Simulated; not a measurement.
Reactions of C3H8BF, SMILES `CBCCF`.

Program: an electronic-structure code. Geometries: PBE0-D4/def2-TZVP. ΔE: electronic, gas phase. CCSD(T)/CBS adds triple-zeta CCSD(T) − MP2 to the extrapolated MP2 energy (def2 sets, frozen cores). This one scheme is used for every species. Functionals use def2-TZVPP. B3LYP here is the variant with VWN-RPA as its local correlation; programs differ in this. Open shells (•) are unrestricted, without spin–orbit coupling. For Se outer-core shells are correlated without core-valence functions, which leaves a few kJ/mol of doubt a bond. Scalar relativity is left out up to krypton. One conformer a species, not always the lowest. Close contacts that the SMILES don't draw, and that count in the energies: Se···B 2.35 Å in `CBC[SeH]`; Cl···B 2.39 Å in `CBC(F)Cl`.

| reaction | CCSD(T)/CBS(def2) (kcal/mol) |
| --- | --- |
| `CBCCF` + H₂O → `CBCO` + `CF` | ? |
| `CBCCF` → `[CH2]BC`• + `[CH2]F`• | 89.7 |
| `CBCCF` + H₂Se → `CBC[SeH]` + `CF` | -2.1 |
| `CBCCF` → `CBC` + `[CH]F` | 88.3 |
| `CBCCF` + `NC=[Se]` → `CBNC=[Se]` + `CCF` | ? |
| `CBCCF` + CH₃NH₂ → `CNCF` + `CBC` | -3.0 |
| `CBCCF` → `CBCF` + `[CH2]` (triplet) | 107.9 |
| `CBCCF` + H₂ → `BC` + `CCF` | ? |
| `CBCCF` + `NC[SiH3]` → `CBNC[SiH3]` + `CCF` | -35.2 |
| `CBCCF` + `FCCl` → `CBC(F)Cl` + `CCF` | -2.4 |

Question: Fill in the missing values. (An estimate is asked.)

Answer: the program gave: `CBCCF` + H₂O → `CBCO` + `CF`: +18.2 kcal/mol; `CBCCF` + `NC=[Se]` → `CBNC=[Se]` + `CCF`: -28.4 kcal/mol; `CBCCF` + H₂ → `BC` + `CCF`: -3.2 kcal/mol.

Largest T1 diagnostic: 0.018, for `[CH]F`.

Wall times of runs on species here (2 to 15 atoms): PBE0-D4/def2-TZVPP single point (23 runs), 0.05 to 3.1 s each; PBE0-D4/def2-TZVP relaxation (22 runs), 0.15 to 55 s each; CCSD(T)/def2-TZVPP single point (23 runs), 0.1 s to 3.7 min each; PBE0-D4/def2-TZVP vibrational analysis (20 runs), 0.15 s to 7.5 min each. They ran on 2 to 4 threads of various AMD EPYC, Arm Neoverse and Intel Xeon processors (where recorded). Some hosts were shared with other jobs. The program was a development build.
